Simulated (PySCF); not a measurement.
EPR parameters of C6H12N

C6H12N (doublet state).
Geometry (GFN2-xTB, Å), atoms numbered from 1 in this order:
```
atom  x, y, z in Å
C1    -1.394   -1.131    0.099
C2    -1.150    0.193   -0.617
N3    -1.932    1.232    0.024
C4     0.366    0.545   -0.704
C5     1.278   -0.541   -1.121
C6     2.024   -0.558    0.159
C7     1.147    0.619    0.628
H8    -1.082   -1.077    1.138
H9    -0.837   -1.925   -0.391
H10   -2.454   -1.366    0.074
H11   -1.518    0.102   -1.647
H12   -1.624    1.363    0.981
H13   -1.829    2.115   -0.462
H14    0.432    1.464   -1.306
H15    1.297   -1.181   -1.981
H16    1.922   -1.473    0.755
H17    3.095   -0.341    0.087
H18    0.558    0.417    1.521
H19    1.691    1.551    0.771
```

The hyperfine couplings belong to this conformer and change with its torsions.

As a line formula: `C[C@@H](N)[C@@H]1[CH]CC1` [radical].

Method used: PySCF, UKS B3LYP, pcH-1 on C H N, non-relativistic, mean-field spin-orbit, GIAO. One conformer (not necessarily the lowest) at the GFN2-xTB geometry, without solvent, vibrations or thermal averaging. The geometry wasn't refined by DFT: couplings that depend on bond lengths, twists or pyramidal angles can differ widely from those at the functional's own minimum. Stability of the SCF solution: not tested.

* g1, g2, g3: 2.00217, 2.00287, 2.00299
* g_iso: 2.00268
* Form of g: close to axial: the two nearest values differ by 14 % of g3 − g1
* ⟨S²⟩: 0.7544 (exact 0.7500)
* Basis functions: 295

Isotropic coupling and dipolar principal values T1 to T3, in mT; ρ(0) is the spin density at the nucleus (MHz turned into mT with g_iso):

```json
{"atom": "C1", "isotope": "13C", "a_iso": "0.02", "T1": "-0.06", "T2": "0.00", "T3": "0.06", "Mulliken spin population": "0.01", "ρ(0) (bohr⁻³)": "0.0004"}
{"atom": "C2", "isotope": "13C", "a_iso": "1.99", "T1": "-0.20", "T2": "-0.19", "T3": "0.39", "Mulliken spin population": "0.04", "ρ(0) (bohr⁻³)": "0.0496"}
{"atom": "N3", "isotope": "14N", "a_iso": "0.03", "T1": "-0.03", "T2": "-0.03", "T3": "0.06", "Mulliken spin population": "0.01", "ρ(0) (bohr⁻³)": "0.0022"}
{"atom": "C4", "isotope": "13C", "a_iso": "-1.24", "T1": "-0.08", "T2": "-0.01", "T3": "0.10", "Mulliken spin population": "-0.08", "ρ(0) (bohr⁻³)": "-0.0309"}
{"atom": "C5", "isotope": "13C", "a_iso": "3.40", "T1": "-2.84", "T2": "-2.79", "T3": "5.64", "Mulliken spin population": "1.00", "ρ(0) (bohr⁻³)": "0.0847"}
{"atom": "C6", "isotope": "13C", "a_iso": "-1.24", "T1": "-0.09", "T2": "0.01", "T3": "0.08", "Mulliken spin population": "-0.09", "ρ(0) (bohr⁻³)": "-0.0310"}
{"atom": "C7", "isotope": "13C", "a_iso": "0.19", "T1": "-0.05", "T2": "-0.04", "T3": "0.09", "Mulliken spin population": "0.01", "ρ(0) (bohr⁻³)": "0.0046"}
{"atom": "H8", "isotope": "1H", "a_iso": "0.02", "T1": "-0.08", "T2": "-0.05", "T3": "0.13", "Mulliken spin population": "0.00", "ρ(0) (bohr⁻³)": "0.0001"}
{"atom": "H9", "isotope": "1H", "a_iso": "0.05", "T1": "-0.20", "T2": "-0.12", "T3": "0.32", "Mulliken spin population": "0.00", "ρ(0) (bohr⁻³)": "0.0003"}
{"atom": "H10", "isotope": "1H", "a_iso": "-0.04", "T1": "-0.06", "T2": "-0.04", "T3": "0.10", "Mulliken spin population": "0.00", "ρ(0) (bohr⁻³)": "-0.0002"}
{"atom": "H11", "isotope": "1H", "a_iso": "-0.11", "T1": "-0.13", "T2": "-0.07", "T3": "0.20", "Mulliken spin population": "0.00", "ρ(0) (bohr⁻³)": "-0.0007"}
{"atom": "H12", "isotope": "1H", "a_iso": "0.02", "T1": "-0.06", "T2": "-0.02", "T3": "0.08", "Mulliken spin population": "0.00", "ρ(0) (bohr⁻³)": "0.0001"}
{"atom": "H13", "isotope": "1H", "a_iso": "-0.01", "T1": "-0.07", "T2": "0.00", "T3": "0.08", "Mulliken spin population": "0.00", "ρ(0) (bohr⁻³)": "0.0000"}
{"atom": "H14", "isotope": "1H", "a_iso": "3.86", "T1": "-0.16", "T2": "-0.14", "T3": "0.30", "Mulliken spin population": "0.05", "ρ(0) (bohr⁻³)": "0.0242"}
{"atom": "H15", "isotope": "1H", "a_iso": "-2.18", "T1": "-1.35", "T2": "0.00", "T3": "1.35", "Mulliken spin population": "-0.04", "ρ(0) (bohr⁻³)": "-0.0137"}
{"atom": "H16", "isotope": "1H", "a_iso": "4.21", "T1": "-0.16", "T2": "-0.13", "T3": "0.28", "Mulliken spin population": "0.05", "ρ(0) (bohr⁻³)": "0.0264"}
{"atom": "H17", "isotope": "1H", "a_iso": "4.05", "T1": "-0.17", "T2": "-0.14", "T3": "0.30", "Mulliken spin population": "0.05", "ρ(0) (bohr⁻³)": "0.0254"}
{"atom": "H18", "isotope": "1H", "a_iso": "-0.16", "T1": "-0.09", "T2": "-0.08", "T3": "0.17", "Mulliken spin population": "0.00", "ρ(0) (bohr⁻³)": "-0.0010"}
{"atom": "H19", "isotope": "1H", "a_iso": "-0.15", "T1": "-0.10", "T2": "-0.08", "T3": "0.18", "Mulliken spin population": "0.00", "ρ(0) (bohr⁻³)": "-0.0009"}
```

The Mulliken spin populations are largest on C5 (+1.00), C6 (-0.09) and C4 (-0.08). No atom but C5 exceeds +0.15. The angles at C5 add up to 359.5°, so it is planar; its axial dipolar tensor and the negative coupling of its proton fit spin in a p orbital normal to that plane.

Axes: g3 points within 11° of the C5–H15 bond.

Under fast tumbling the dipolar parts average out, and these isotropic splittings remain (the largest six): 1 × 1H (H16, I = 1/2, 2 lines) with 4.21 mT, 1 × 1H (H17, I = 1/2, 2 lines) with 4.05 mT, 1 × 1H (H14, I = 1/2, 2 lines) with 3.86 mT, 1 × 1H (H15, I = 1/2, 2 lines) with 2.18 mT, 1 × 1H (H18, I = 1/2, 2 lines) with 0.16 mT and 1 × 1H (H19, I = 1/2, 2 lines) with 0.15 mT.

The 13C coupling of C5 (95.2 MHz) shows only in satellite lines or after enrichment, since that isotope makes up about 1.07 % of natural carbon.

β density exceeds α density at some nuclei, such as C6 (-0.0310), C4 (-0.0309) and H15 (-0.0137), spin density in bohr⁻³. In a single determinant that takes different orbitals for the two spins, that is spin polarisation.

The PySCF run behind this (19 atoms in its input) needed 76 s (wall time) on one thread of Arm Neoverse V1, with a peak memory of 0.98 GiB. The host was shared with other jobs.
